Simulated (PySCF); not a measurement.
Species: C5H7N5.
Numbering: `[H]/[N:9]=[CH:8]\[c:7]1[nH:6][n:5][c:4](/[CH:3]=[N:2]/[CH3:1])[n:10]1` (hydrogens: H11, H12, H13 on C1; H14 on C3; H15 on N6; H16 on C8; H17 on N9)

Computed, not measured: PBE0-D3(BJ)/def2-SVP geometry optimisation, gas phase in PySCF 2.14.0.

Question: What internal coordinates does the optimisation give?

Answer: 
```tsv
bond	length (bohr)	order
C1–N2	2.704	single
N2=C3	2.390	double
C3–C4	2.770	single
C4–N5	2.514	aromatic
N5–N6	2.504	aromatic
N6–C7	2.559	aromatic
C7–C8	2.770	single
C8=N9	2.395	double
C7–N10	2.491	aromatic
C4–N10	2.565	aromatic
C1–H11, C1–H12, C1–H13	2.087	single
C3–H14	2.094	single
N6–H15	1.916	single
C8–H16	2.084	single
N9–H17	1.945	single
```

Bonds in one row agree within 0.02 bohr and their mean is given. Orders are formal, as drawn. A selection of angles:
```tsv
angle	degrees
C1–N2–C3	118.4
N2–C3–C4	123.0
C3–C4–N5	124.6
C3–C4–N10	121.4
N5–C4–N10	114.0
C4–N5–N6	102.5
N5–N6–C7	111.2
N6–C7–C8	125.0
N6–C7–N10	108.6
C8–C7–N10	126.4
C7–C8–N9	124.5
C4–N10–C7	103.7
H15–N6–N5	120.1
H15–N6–C7	128.6
H17–N9–C8	108.9
```

Torsions: C1–N2–C3–C4 180° (antiperiplanar); N2–C3–C4–N5 0° (synperiplanar); N6–C7–C8–N9 180° (antiperiplanar); H17–N9–C8–C7 0° (synperiplanar).

N6 (pyrrole-type nitrogen) is planar (angles 128.6°, 120.1° and 111.2°, sum 360.0°, 0.00 Å off the plane of its three neighbours). Of the pairs four or more bonds apart, N10···H17 is among the closest relative to their van der Waals radii: 2.49 Å, 90 % of the sum of Bondi's values. The 7 C–N bonds span 1.265 Å (N2=C3, drawn double) to 1.431 Å (C1–N2, drawn single), a spread of 0.166 Å. The 10 heavy atoms lie in one plane (0.004 Å rms). The 5-membered ring C4–N5–N6–C7–N10 has internal angles of 102.5° to 114.0°; it is planar, 0.00 Å rms from its mean plane, widest ring torsion 0°. N2 (imine nitrogen) is bent (angle 118.4°).

Point group: Cs (every atom within 0.08 Å of its image). Not checked by PBE0-D3(BJ)/def2-SVP frequencies. The numbers are those of one conformer.

Time: 1.7 min wall; peak memory 0.70 GiB. Hardware: one thread of an Arm Neoverse V1, no GPU, shared host. This is the geometry optimisation.
